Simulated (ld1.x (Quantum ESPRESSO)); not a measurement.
**Pseudopotential generation for Ba (Z = 56): ultrasoft, PBE, fully relativistic.**

```json
{
 "Element": "Ba",
 "Generator": "ld1.x (Quantum ESPRESSO) 7.5",
 "Type": "ultrasoft",
 "Functional": "PBE",
 "Relativity": "fully relativistic",
 "Frozen core": "[Xe]",
 "Valence charge": "2",
 "Reference configuration": "5d0 6s1 6p1",
 "Partial waves": "6s (bound): rcut 3.85, rcutus 4.35 bohr; 6s channel at 0.1 Ry: rcut 3.85, rcutus 4.35 bohr; 6p (bound): rcut 3.10, rcutus 4.25 bohr; 6p channel at 0.25 Ry: rcut 3.10, rcutus 4.25 bohr; 5d (bound, empty): rcut 3.05, rcutus 4.10 bohr; 5d channel at 2.8 Ry: rcut 3.05, rcutus 4.10 bohr",
 "Local potential": "all-electron potential smoothed inside 4.15 bohr (lloc = -1)",
 "Core correction": "none",
 "Augmentation charge": "built from norm-conserving waves at rcut, not smoothed further"
}
```

Open shells are filled in proportion to 2j + 1 (rel_dist='average').

All-electron outer shells of the reference configuration (PBE, scalar-relativistic, ld1.x):

| shell | level (eV) | outermost node (bohr) | outermost maximum (bohr) |
| --- | --- | --- | --- |
| 5s | -34.83 | 0.80 | 1.47 |
| 5p | -19.86 | 0.86 | 1.67 |
| 6s | -3.81 | 1.96 | 4.10 |
| 5d | -2.83 | 1.00 | 2.43 |
| 6p | -1.74 | 2.35 | 5.34 |

**Question.** Is a potential produced?

**Answer.** No. ld1.x (Quantum ESPRESSO) 7.5 stopped with "chargeps: negative rho": the pseudo-density turned negative during the self-consistent test, most likely because a state had been found with a wrong node count and its wave set to zero before. Before that it printed "Warning: n=1, l=0 expected 0 nodes, found 1".

The run behind this lasted 0.75 s of wall time on one thread (processor not recorded).
